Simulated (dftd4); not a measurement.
HCl$_{2}$Si, charge +1, singlet, geometry from GFN2-xTB (a state made from the parent by changing its charge); D4 for bp86 run with dftd4 4.2.0.

dftd4 was given this input:
```
$ dftd4 mol.xyz --func bp86 --charge 1 --json dftd4.json --noedisp --property

# file mol.xyz
4

Cl    -1.70944889    -0.32375147     0.00340062
Si    -0.00677117     0.59276656     0.00857423
Cl     1.71640620    -0.28443079    -0.00953919
H     -0.02347780     2.04036659    -0.01568345
```

It wrote (shortened):

```
                    ____  _____ _____     ____  _  _
      -------------|  _ \|  ___|_   _|---|  _ \| || |------------
     |             | | | | |_    | | ___ | | | | || |_           |
     |             | |_| |  _|   | ||___|| |_| |__   _|          |
     |             |____/|_|     |_|     |____/   |_|            |
     |             ===================================           |
     |            E. Caldeweyher, S. Ehlert & S. Grimme          |
     |          Mulliken Center for Theoretical Chemistry        |
     |                    University of Bonn                     |
      -----------------------------------------------------------

Rational (Becke-Johnson) damping: bp86-D4-ATM
---------------------
  s6         1.0000
  s8         3.3550
  s9         1.0000
  a1         0.4365
  a2         4.9241
 alp        16.0000
--------------------

Atomic data, radii in Ångström:
------------------------------------------------------
   Z          R(cov)      r4/r2   hardness         EN
------------------------------------------------------
  17 Cl       1.3200     1.9735     0.4312     3.1600
  14 Si       1.3867     2.5839     0.3054     1.9000
   1 H        0.4267     1.0622     0.4726     2.2000
------------------------------------------------------

Atomic reference systems (in atomic units):
----------------------------------------------------------------------------
   Z        #      CN     q+Z       C6(AA)   #      CN     q+Z       C6(AA)
----------------------------------------------------------------------------
  17 Cl     1  0.0000 17.0000      92.6806   2  0.8444 16.8495     101.8771
  14 Si     1  0.0000 14.0000     321.4498   2  0.8915 14.0165     270.4983
            3  1.8234 13.9936     236.2774   4  2.8003 13.9692     228.3542
            5  3.6668 13.9341     158.2713
   1 H      1  0.0000  1.0000       7.6362   2  0.8942  1.0000       3.0374
----------------------------------------------------------------------------

Atomic properties (in atomic units):
----------------------------------------------------------------------------
     #    Z              CN          q      C6(AA)        C8(AA)   alpha(0)
----------------------------------------------------------------------------
     1   17 Cl       0.8067     0.1729     92.2553     3849.2215    14.6816
     2   14 Si       2.5340     0.4197    203.9461    14587.5776    30.5676
     3   17 Cl       0.8067     0.1729     92.2553     3849.2215    14.6816
     4    1 H        0.9221     0.2344      0.9401       11.3641     1.5163
----------------------------------------------------------------------------

Molecular properties (in atomic units):
----------------------------------------
 molecular C6                1163.3022
 molecular C8               60322.1075
----------------------------------------

Dispersion energy:      -5.0817334442599E-03 Eh

[Info] JSON dump of results written to 'dftd4.json'
```
